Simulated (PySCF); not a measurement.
Orbital gap (eV) of eight silicon and germanium compounds: PBE beside r2SCAN, computed with PySCF for isolated molecules in the bases named; differences from unrounded values. The eight are the first of their class met in an unordered collection, after screening for sound electronic states; none was chosen by its value. Each molecule has one DFT geometry for both levels.

```
molecule                                                              basis  r2SCAN   PBE  difference
---------------------------------------------------------------  ----------  ------  ----  ----------
C₃H₆O₂Si, SMILES O[SiH2][C@@H]1C=CO1                              def2-TZVP    5.23  4.73       -0.50
GeH₇NSi, SMILES [SiH3][NH][GeH3]                                 def2-TZVPD    5.60  4.88       -0.73
C2H3ClF2Si, SMILES C(=C/[Si@@H](Cl)F)/F                           def2-TZVP    5.50  5.05       -0.46
dichloro(silyloxy)silane (Cl2H4OSi2), SMILES Cl[SiH](O[SiH3])Cl   def2-TZVP    7.43  6.64       -0.79
CH9ClOSi3, SMILES C[Si@@H](Cl)[SiH2][SiH2]O                       def2-TZVP    5.71   ___         ___
Si(F)2(H)(NCO) (CHF2NOSi), SMILES N(=C=O)[SiH](F)F                def2-TZVP    7.56   ___         ___
C3H6GeO, SMILES [CH]1[Ge@H]([CH3])[O]C=1                          def2-TZVP    4.73   ___         ___
C3H9NSi2, SMILES N#C[C@@H]([SiH3])C[SiH3]                         def2-TZVP    6.68  6.10       -0.58
```

Task: Complete the blanks. (An estimate is asked for; the answer gives what the named calculation found.)

Result: 
- CH9ClOSi3, SMILES C[Si@@H](Cl)[SiH2][SiH2]O, PBE: 5.17
- CH9ClOSi3, SMILES C[Si@@H](Cl)[SiH2][SiH2]O, difference: -0.55
- C3H6GeO, SMILES [CH]1[Ge@H]([CH3])[O]C=1, PBE: 4.23
- C3H6GeO, SMILES [CH]1[Ge@H]([CH3])[O]C=1, difference: -0.50
- Si(F)2(H)(NCO) (CHF2NOSi), SMILES N(=C=O)[SiH](F)F, PBE: 6.89
- Si(F)2(H)(NCO) (CHF2NOSi), SMILES N(=C=O)[SiH](F)F, difference: -0.67

PBE lies below r2SCAN in 8 and above it in 0 of the eight; the mean signed difference is -0.60 and the largest -0.79 eV.
